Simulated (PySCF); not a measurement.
Level of theory: PBE-D3(BJ)/def2-TZVP // B3LYP-D3(BJ)/def2-TZVP run with PySCF. All species are isolated molecules in the gas phase. Excitations are Tamm–Dancoff values on a coarser integration grid. The basis has no diffuse functions, so Rydberg states are missing or too high.

Reference species (SMILES): `N1C[SiH]=C1` (neutral, multiplicity 1).

| Quantity | Value |
|---|---|
| HOMO–LUMO gap | 2.46 eV |
| HOMO | -4.60 eV |
| T1 excitation (TDA) | 1.91 eV |

Changed species: `NC#C[SiH3]`.

Problem. What does the change do to the HOMO–LUMO gap, HOMO and T1 excitation (TDA)?

Solution. the HOMO–LUMO gap goes up by 2.26 eV, to 4.72 eV; the HOMO falls by 0.83 eV, to -5.43 eV; the T1 excitation (TDA) rises by 2.56 eV, to 4.47 eV.
